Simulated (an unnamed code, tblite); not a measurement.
Spin states of V(S2CMe)3 (C6H9S6V), formally d², each relaxed with PBE-D4/def2-SVP in the unnamed code. Electronic energies in the gas phase.

The 6-31G sets use Cartesian d functions. The xTB rows come from tblite. B3LYP takes the VWN-RPA correlation.

Singlet geometry:

```xyz
22

V    -0.182    0.636   -0.396
S     0.985    0.446    1.699
C     1.791   -0.928    1.043
C     2.794   -1.681    1.861
S     1.365   -1.364   -0.524
H     3.321   -2.438    1.249
H     3.529   -0.985    2.315
H     2.276   -2.194    2.700
S    -1.735    2.260   -0.342
C    -0.006    2.637   -0.432
C     0.631    3.570    0.560
S     0.918    2.005   -1.807
H     1.698    3.305    0.712
H     0.584    4.620    0.199
H     0.105    3.524    1.536
S    -1.831   -1.007    0.381
C    -2.062   -1.409   -1.252
C    -3.066   -2.428   -1.697
S    -1.106   -0.530   -2.350
H    -2.711   -2.959   -2.603
H    -3.278   -3.155   -0.890
H    -4.020   -1.923   -1.961
```

Triplet geometry (C3 within 0.1 Å):

| atom | x (Å) | y (Å) | z (Å) |
| --- | --- | --- | --- |
| V1 | 0.014 | -0.019 | -0.015 |
| S2 | 0.528 | 2.349 | 0.097 |
| C3 | 2.151 | 1.819 | 0.079 |
| C4 | 3.287 | 2.792 | 0.194 |
| S5 | 2.434 | 0.139 | -0.020 |
| H6 | 4.194 | 2.402 | -0.308 |
| H7 | 3.010 | 3.777 | -0.229 |
| H8 | 3.535 | 2.945 | 1.268 |
| S9 | -2.370 | 0.211 | -0.393 |
| C10 | -1.932 | 0.192 | -2.044 |
| C11 | -2.960 | 0.373 | -3.122 |
| S12 | -0.277 | 0.015 | -2.422 |
| H13 | -2.650 | -0.140 | -4.053 |
| H14 | -3.950 | 0.003 | -2.793 |
| H15 | -3.065 | 1.456 | -3.354 |
| S16 | -0.095 | -0.417 | 2.375 |
| C17 | -0.176 | -2.061 | 1.920 |
| C18 | -0.344 | -3.144 | 2.945 |
| S19 | -0.114 | -2.425 | 0.253 |
| H20 | 0.120 | -4.089 | 2.601 |
| H21 | 0.087 | -2.839 | 3.919 |
| H22 | -1.428 | -3.339 | 3.102 |

Run but left out: HF/6-31G (singlet: restricted singlet, unstable in another Hartree–Fock run and untested here); HF/def2-SVP, MP2/def2-SVP (singlet: restricted singlet, unstable towards broken spin symmetry).

Only these spin states were relaxed. The triplet has other bonds than the singlet, so the gap mixes isomer and spin.

```csv
level,triplet − singlet (kcal/mol),lowest of these,remarks
GFN1-xTB,-12.2,triplet,–
GFN2-xTB,5.9,singlet,–
PBE-D4/def2-TZVP,0.1,tie,restricted SCF unstable in HF (singlet)
r2SCAN-D4/def2-TZVP,-10.7,triplet,restricted SCF unstable in HF (singlet)
B3LYP-D4/6-31G,-23.9,triplet,restricted SCF unstable in HF (singlet)
PBE0-D4/def2-TZVP,-21.8,triplet,restricted SCF unstable in HF (singlet)
ωB97M-V/def2-TZVP,-26.6,triplet,restricted SCF unstable in HF (singlet)
```

```json
{"state": "singlet", "donor atoms": "7", "mean metal–ligand distance (Å)": "2.337", "range (Å)": "2.01–2.53", "Mulliken spin on the metal (PBE0)": "0"}
{"state": "triplet", "donor atoms": "6", "mean metal–ligand distance (Å)": "2.425", "range (Å)": "2.42–2.43", "Mulliken spin on the metal (PBE0)": "2.22"}
```

⟨S²⟩ at PBE0-D4/def2-TZVP: singlet 0.00 (pure 0.00), triplet 2.03 (pure 2.00).

Change of the triplet − singlet gap on mixing in exact exchange, in kcal/mol: PBE to PBE0 (25 % exact exchange) -21.8.

The xTB methods have no spin-polarisation term.

Wall-clock times with 22 atoms in the input: B3LYP-D4/6-31G single point in the unnamed code (2 runs), 9.5 to 25 s each on 8 threads; PBE-D4/def2-TZVP single point in the unnamed code (2 runs), 18 to 39 s each on 8 threads; r2SCAN-D4/def2-TZVP single point in the unnamed code (2 runs), 39 to 93 s each on 8 threads; PBE-D4/def2-SVP relaxation in the unnamed code (2 runs), 50 s to 3.5 min each on 8 threads; wB97M-V/def2-TZVP single point in the unnamed code (2 runs), 2.7 to 5.6 min each on 8 threads; PBE0-D4/def2-TZVP single point in the unnamed code (2 runs), 77 s to 9.9 min each on 8 threads. They ran on Arm Neoverse N1. The hosts were shared, so the times are rough. The unnamed code was a development build.
